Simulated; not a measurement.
A set of 12 reactions (group exchange), with CCSD(T)/CBS values in kJ/mol:

```json
{"reaction": "`C[NH][SnH2][SiH3]` + `CC` → `C[CH2][SnH2][SiH3]` + CH₃NH₂", "ΔE": "11.5"}
{"reaction": "`[BH2][Al]([CH3])[O][AlH2]` + `CC` → `[BH2][Al]([CH3])[CH2]C` + `[OH][AlH2]`", "ΔE": "181.3"}
{"reaction": "`NC#[C][GeH3]` + `[Cl][GaH2]` → `[Cl][GaH][GeH3]` + `C#CN`", "ΔE": "-20.7"}
{"reaction": "`B[Si](C)(F)S` + `O=C=CS` → `C[Si](F)(S)S` + `BC=C=O`", "ΔE": "-225.4"}
{"reaction": "`O[SiH](F)[TeH]` + `CCl` → `ClC[TeH]` + `O[SiH2]F`", "ΔE": "103.6"}
{"reaction": "`CO[SiH](O)[SiH](O)O` + `NCS` → `NC[SiH](O)O` + `CO[SiH](O)S`", "ΔE": "-143.2"}
{"reaction": "`[SiH3][CH](S)[SbH2]` + `[CH3][AlH2]` → `[AlH2][CH2][SiH3]` + `S[CH2][SbH2]`", "ΔE": "-5.6"}
{"reaction": "`N[BH][SnH3]` + `F[SiH3]` → `F[SiH2][BH][SnH3]` + NH₃", "ΔE": "160.5"}
{"reaction": "`C[Si](C)(C)Cl` + SiH₄ → `C[Si](C)([SiH3])Cl` + CH₄", "ΔE": "4.8"}
{"reaction": "`C=[CH][Al]([F])[SiH3]` + `CC` → `C[CH2][Al]([F])[SiH3]` + `C=C`", "ΔE": "22.7"}
{"reaction": "`CCCC(C(C)=O)C(C)=O` + CH₄ → `CCC(C(C)=O)C(C)=O` + `CC`", "ΔE": "8.3"}
{"reaction": "`NB[SiH2][SeH]` + `C=S` → `S=C[SiH2][SeH]` + `BN`", "ΔE": "-14.4"}
```

Program: an electronic-structure code. Geometries: PBE0-D4/def2-TZVP. ΔE: electronic, gas phase. CCSD(T)/CBS is the MP2 limit (def2-TZVPP, def2-QZVPP) plus CCSD(T) − MP2 in def2-TZVPP, frozen cores. This one scheme is used for every species. Functionals use def2-TZVPP. def2 core potentials past Kr. For Ga, Ge, Sb, Se, Sn, Te outer-core shells are correlated without core-valence functions, which leaves a few kJ/mol of doubt a bond. Scalar relativity is left out up to krypton. Each species was taken in one conformer, which may not be the lowest. Close contacts that the SMILES don't draw, and that count in the energies: S···B 2.10 Å in `B[Si](C)(F)S`.

Task: Give the mean, mean absolute and largest difference (level minus CCSD(T)/CBS, kJ/mol) for: r2SCAN-D4, PBE0-D4, ωB97X-V, ωB97M-V, PBE, r2SCAN, HF/def2-TZVPP, MP2/def2-TZVPP, SCS-MP2/def2-TZVPP, CCSD/def2-TZVPP, CCSD(T)/def2-TZVPP, SCS-MP2/def2-QZVPP, MP2/CBS(def2), CCSD/CBS(def2). (Estimate.)

Result: Computed: 
```json
{"level": "r2SCAN-D4", "mean": "1.5", "mean absolute": "3.3", "largest": "10.8"}
{"level": "PBE0-D4", "mean": "1.1", "mean absolute": "5.9", "largest": "18.7"}
{"level": "ωB97X-V", "mean": "1.7", "mean absolute": "2.6", "largest": "5.2"}
{"level": "ωB97M-V", "mean": "0.9", "mean absolute": "3.1", "largest": "8.0"}
{"level": "PBE", "mean": "1.6", "mean absolute": "9.0", "largest": "32.9"}
{"level": "r2SCAN", "mean": "1.4", "mean absolute": "3.6", "largest": "10.6"}
{"level": "HF/def2-TZVPP", "mean": "-0.3", "mean absolute": "12.0", "largest": "-46.9"}
{"level": "MP2/def2-TZVPP", "mean": "1.6", "mean absolute": "4.7", "largest": "11.8"}
{"level": "SCS-MP2/def2-TZVPP", "mean": "2.0", "mean absolute": "5.1", "largest": "12.4"}
{"level": "CCSD/def2-TZVPP", "mean": "0.7", "mean absolute": "2.6", "largest": "5.7"}
{"level": "CCSD(T)/def2-TZVPP", "mean": "1.3", "mean absolute": "2.1", "largest": "6.1"}
{"level": "SCS-MP2/def2-QZVPP", "mean": "1.4", "mean absolute": "4.7", "largest": "10.0"}
{"level": "MP2/CBS(def2)", "mean": "0.4", "mean absolute": "4.1", "largest": "8.7"}
{"level": "CCSD/CBS(def2)", "mean": "-0.5", "mean absolute": "1.5", "largest": "-6.4"}
```

The largest T1 diagnostic in the set is 0.017, for `BC=C=O` (customary mark 0.02).

CCSD(T)/CBS is a level of theory with its own doubt, and the functionals carry their triple-zeta basis error, so these figures describe this set and don't rank the functionals.

Wall-clock times of runs on species here (4 to 24 atoms): PBE0-D4/def2-TZVPP single point (44 runs), 0.25 to 16 s each on 2 to 5 threads, plus one NVIDIA H100 GPU for 5 of the runs; B97M-V/def2-TZVPP single point (31 runs), 1 to 16 s each on 2 to 5 threads, plus one NVIDIA H100 GPU for 2 of the runs; wB97M-V/def2-TZVPP single point (44 runs), 0.9 to 18 s each on 2 to 5 threads, plus one NVIDIA H100 GPU for 5 of the runs; MP2/def2-QZVPP single point (31 runs), 3.8 to 41 s each on 2 to 5 threads, plus one NVIDIA H100 GPU for 5 of the runs; PBE0-D4/def2-TZVP relaxation (44 runs), 0.85 s to 3.2 min each on 2 to 5 threads, plus one NVIDIA H100 GPU for 5 of the runs; PBE0-D4/def2-TZVP vibrational analysis (29 runs), 1.7 s to 4.7 min each on 2 to 4 threads. They ran on various AMD EPYC, Arm Neoverse and Intel Xeon processors (where recorded). Some hosts and some GPUs were shared, and the program was a development build.
